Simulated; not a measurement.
Someone proposes this structure and relaxes it. SiGeCl4, start arrangement: direct bond, ends eclipsed.

```xyz
6

Si     0.0000     0.0000    -1.1700
Ge     0.0000     0.0000     1.1400
Cl     1.8446     0.0000    -2.2350
Cl    -1.8446     0.0000    -2.2350
Cl     1.9226     0.0000     2.2500
Cl    -1.9226     0.0000     2.2500
```
Charge 0, spin multiplicity 1.

The numbers are results of PBE-D3(BJ)/def2-TZVP, restricted, not measurements.

After 5 energy evaluations the energy has fallen by 41.73 kJ/mol and the network of the start is kept, and the end is planar, 5 bonds (4 Cl with 1 neighbour, 1 Ge with 3 neighbours, 1 Si with 3 neighbours). The end point (C2v): first-order saddle, 268i cm⁻¹. The lowest imaginary mode moves mainly Si1. The symmetry of the start probably held the run here.
Pushed off the saddle, the structure relaxes by a further 130.8 kJ/mol and now the bonds are those of the previous point: three-dimensional, 5 bonds (4 Cl with 1 neighbour, 1 Ge with 3 neighbours, 1 Si with 3 neighbours) (now against before: Ge–Si 2.53 against 2.17 Å; Cl–Ge 2.20 against 2.14 Å; sorted bond angles differing by up to 17°; Cl–Ge–Si–Cl torsions 67/177° against 0/180°). The end point (Cs): minimum.

Final geometry:
Bonds (Å): Si1–Ge2 2.530, Si1–Cl3 2.074, Si1–Cl4 2.074, Ge2–Cl5 2.197, Ge2–Cl6 2.197; angles (°): Ge2–Si1–Cl3 110.2, Ge2–Si1–Cl4 110.2, Cl3–Si1–Cl4 105.9, Si1–Ge2–Cl5 106.3, Si1–Ge2–Cl6 106.3, Cl5–Ge2–Cl6 103.9.

Another start of this set ends 54.9 kJ/mol lower at this level ([Cl][Ge][Si](Cl)(Cl)Cl; Cs). Bonds are judged by distance (1.2 times the sum of covalent radii, 1.32 for bridging hydrogen, 1.5 where pieces are held stiffly; atoms across a flat four-ring of two O, N, S or halogen bridges, and doubly bridged s-block atoms, are not joined).
